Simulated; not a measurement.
Exchange energies: the exact (Fock) value of the Kohn-Sham orbitals and density-functional approximations, in hartree. Species: Pd [Kr] 4d10; Hs2+ [Rn] 5f14 6d5 7s1; In3+ [Kr] 4d10. All-electron calculation, non-relativistic Kohn-Sham, exchange-only B88, spin-polarised, spherical densities, point nucleus. Program: a radial shooting solver on a logarithmic mesh with Libxc functionals. Every spin shell is full or empty, so the densities are truly spherical. Functionals are evaluated on that one density, not self-consistently.

[
 {"functional": "exact", "Pd": "-138.892", "Hs2+": "-560.952", "In3+": "-153.122"},
 {"functional": "LDA", "Pd": "-132.02", "Hs2+": "-542.30", "In3+": "-145.56"},
 {"functional": "PW91", "Pd": "-138.99", "Hs2+": "-561.06", "In3+": "-153.06"},
 {"functional": "OPTX", "Pd": "-140.58", "Hs2+": "-573.46", "In3+": "-154.97"},
 {"functional": "SOGGA", "Pd": "-135.74", "Hs2+": "-551.94", "In3+": "-149.56"},
 {"functional": "B86b", "Pd": "-139.00", "Hs2+": "-560.73", "In3+": "-153.06"},
 {"functional": "G96", "Pd": "-139.46", "Hs2+": "-563.56", "In3+": "-153.61"},
 {"functional": "EV93", "Pd": "-138.66", "Hs2+": "-557.63", "In3+": "-152.67"},
 {"functional": "SCAN", "Pd": "-139.22", "Hs2+": "-560.74", "In3+": "-153.36"}
]

Time and hardware: 3 timed runs behind this needed 0.17 to 0.33 s of wall time each, on one thread (processor not recorded).
